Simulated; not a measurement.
Reactions of `CC(=O)OC(C)C`.

Computed with an electronic-structure code on PBE0-D4/def2-TZVP structures; ΔE is electronic, products minus reactants. CBS: MP2 limit from def2 TZ/QZ plus the TZ coupled-cluster correction, frozen cores. This one scheme is used for every species, atoms too. DFT in def2-TZVPP. B3LYP here is the variant with VWN-RPA as its local correlation; programs differ in this. Open shells (•) are unrestricted, without spin–orbit coupling. Spin–orbit coupling would lower the free atoms: a little for C, O. For Ge outer-core shells are correlated without core-valence functions, so the limit isn't a true one: a few kJ/mol of doubt a bond, and 10 to 20 or more in all where bonds break to atoms. Scalar relativity is left out up to krypton. Each species was taken in one conformer, which may not be the lowest.

```json
{"reaction": "`CC(=O)OC(C)C` → `C[C]=O`• + `CC(C)[O]`•", "CCSD(T)/CBS(def2) (eV)": "4.64"}
{"reaction": "`CC(=O)OC(C)C` + `CC(C)[O][Ge][OH]` → `CC(C)[O][Ge][O]C(C)C` + `CC(=O)O`", "CCSD(T)/CBS(def2) (eV)": "0.03"}
{"reaction": "`CC(=O)OC(C)C` → `CC(=O)O` + `C=CC`", "CCSD(T)/CBS(def2) (eV)": "0.83"}
{"reaction": "`CC(=O)OC(C)C` → `CC(C)C` + `O=C=O`", "CCSD(T)/CBS(def2) (eV)": "?"}
{"reaction": "`CC(=O)OC(C)C` + `CCO` → `CCOC(C)OC(C)=O` + CH₄", "CCSD(T)/CBS(def2) (eV)": "0.00"}
{"reaction": "`CC(=O)OC(C)C` → `CCCC(=O)OC`", "CCSD(T)/CBS(def2) (eV)": "?"}
{"reaction": "`CC(=O)OC(C)C` → 5 C• + 10 H• + 2 O•", "CCSD(T)/CBS(def2) (eV)": "72.91"}
{"reaction": "`CC(=O)OC(C)C` → `CCC(C)C(=O)O`", "CCSD(T)/CBS(def2) (eV)": "?"}
{"reaction": "`CC(=O)OC(C)C` + CH₄ → `CC(C)C` + `CC(=O)O`", "CCSD(T)/CBS(def2) (eV)": "-0.15"}
```

Question: Fill in the missing values. (An estimate is asked.)

Answer: The calculation gave: `CC(=O)OC(C)C` → `CC(C)C` + `O=C=O`: -0.41 eV; `CC(=O)OC(C)C` → `CCCC(=O)OC`: +0.27 eV; `CC(=O)OC(C)C` → `CCC(C)C(=O)O`: -0.21 eV.

Largest T1 diagnostic: 0.019, for `C[C]=O`•.

Wall times of runs on species here (3 to 23 atoms): PBE0-D4/def2-TZVPP single point (14 runs), 0.25 to 7 s each on 2 to 6 threads, plus one NVIDIA H100 GPU for 6 of the runs; PBE0-D4/def2-TZVP vibrational analysis (8 runs), 1.7 s to 1.7 min each on 2 to 4 threads. They ran on AMD EPYC 7R13 or Intel Xeon 6975P-C (where recorded). Some hosts and some GPUs were shared with other jobs. The program was a development build.
